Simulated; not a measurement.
A set of 12 reactions (ligand exchange), with CCSD(T)/CBS values in kJ/mol:

```json
{"reaction": "`[OH][GeH2][SiH2]S` + `O[SiH](F)F` → `F[SiH](F)O[SiH2]S` + `[OH][GeH3]`", "ΔE": "-95.2"}
{"reaction": "`[F][InH][SiH3]` + `CC(C)N` → `CC(C)[NH][InH][F]` + SiH₄", "ΔE": "9.6"}
{"reaction": "`C[SiH2][SiH](C)Cl` + `S[SiH2]Cl` → `C[SiH2]S[SiH2]Cl` + `C[SiH2]Cl`", "ΔE": "-68.5"}
{"reaction": "`[SiH3]B[SiH2][SiH3]` + `O[SiH3]` → `[SiH3]BO[SiH3]` + `[SiH3][SiH3]`", "ΔE": "-137.5"}
{"reaction": "`[Cl][Zr]([Cl])([Cl])[Cl]` + `CC(C)N` → `CC(C)[NH][Zr]([Cl])([Cl])[Cl]` + HCl", "ΔE": "68.3"}
{"reaction": "`C[SiH2]C(F)BF` + `O[SiH2]O` → `O[SiH2]OBF` + `C[SiH2]CF`", "ΔE": "-134.8"}
{"reaction": "`S[CH2][GeH3]` + `C=CN[SiH2]Cl` → `C=C[N]([GeH3])[SiH2]Cl` + CH₃SH", "ΔE": "-27.4"}
{"reaction": "`[BH2][GaH][F]` + `N=CO` → `BOC=N` + `[F][GaH2]`", "ΔE": "-122.8"}
{"reaction": "`CC[SiH2]O[SiH3]` + `BN` → `BN[SiH3]` + `CC[SiH2]O`", "ΔE": "68.1"}
{"reaction": "`[OH][GeH2][SiH2]S` + `N[SiH](O)F` → `[OH][GeH2][NH][SiH](O)F` + `[SiH3]S`", "ΔE": "-22.0"}
{"reaction": "`[BH2][GaH][OH]` + H₂Se → `[OH][GaH][SeH]` + BH₃", "ΔE": "-120.5"}
{"reaction": "`C=C[Si](O)(O)[SiH3]` + `OC(F)F` → `FC(F)O[SiH3]` + `C=C[SiH](O)O`", "ΔE": "-88.8"}
```

Computed with an electronic-structure code on PBE0-D4/def2-TZVP structures; ΔE is electronic, products minus reactants. CCSD(T)/CBS is the MP2 limit (def2-TZVPP, def2-QZVPP) plus CCSD(T) − MP2 in def2-TZVPP, frozen cores. This one scheme is used for every species. Functionals use def2-TZVPP. B3LYP here is the variant with VWN-RPA as its local correlation; programs differ in this. def2 core potentials past Kr. For Ga, Ge, In, Se, Zr outer-core shells are correlated without core-valence functions, which leaves a few kJ/mol of doubt a bond. Scalar relativity is left out up to krypton. One conformer a species, not always the lowest.

**Question.** Give the mean, mean absolute and largest difference (level minus CCSD(T)/CBS, kJ/mol) for: PBE-D4, PBE0-D4, ωB97M-V, B2PLYP, PBE0, B3LYP, HF/def2-TZVPP, CCSD/def2-TZVPP, CCSD(T)/def2-TZVPP, HF/def2-QZVPP, SCS-MP2/def2-QZVPP, HF/CBS(def2), MP2/CBS(def2), CCSD/CBS(def2). (Best estimate.)

**Answer.** Computed: 
```tsv
level	mean	mean absolute	largest
PBE-D4	11.9	12.6	28.4
PBE0-D4	8.6	8.9	20.5
ωB97M-V	0.3	2.9	9.6
B2PLYP	-0.9	4.8	-10.2
PBE0	9.6	10.2	24.2
B3LYP	3.4	7.4	17.7
HF/def2-TZVPP	-7.6	16.7	-33.1
CCSD/def2-TZVPP	-1.8	3.3	-6.1
CCSD(T)/def2-TZVPP	-1.6	2.4	-5.6
HF/def2-QZVPP	-8.4	17.8	-37.3
SCS-MP2/def2-QZVPP	-6.0	6.4	-12.1
HF/CBS(def2)	-8.5	18.0	-37.9
MP2/CBS(def2)	-3.9	3.9	-10.3
CCSD/CBS(def2)	-0.2	2.0	-4.5
```

The largest T1 diagnostic in the set is 0.016, for `[F][InH][SiH3]` (customary mark 0.02).

CCSD(T)/CBS is a level of theory with its own doubt, and the functionals carry their triple-zeta basis error, so these figures describe this set and don't rank the functionals.

Wall times of runs on species here (2 to 16 atoms): PBE-D4/def2-TZVPP single point (46 runs), 0.25 to 7 s each on 2 to 4 threads, plus one NVIDIA H100 GPU for 8 of the runs; wB97M-V/def2-TZVPP single point (46 runs), 0.8 to 18 s each on 2 to 4 threads, plus one NVIDIA H100 GPU for 8 of the runs; CCSD(T)/def2-QZVPP single point (10 runs), 0.95 s to 9.2 min each on 2 to 4 threads, plus one NVIDIA H100 GPU for 2 of the runs; PBE0-D4/def2-TZVP vibrational analysis (35 runs), 1.5 s to 3.8 min each on 2 to 4 threads, plus one NVIDIA H100 GPU for one of the runs. They ran on various AMD EPYC, Arm Neoverse and Intel Xeon processors (where recorded). Some hosts and some GPUs were shared with other jobs. The program was a development build.
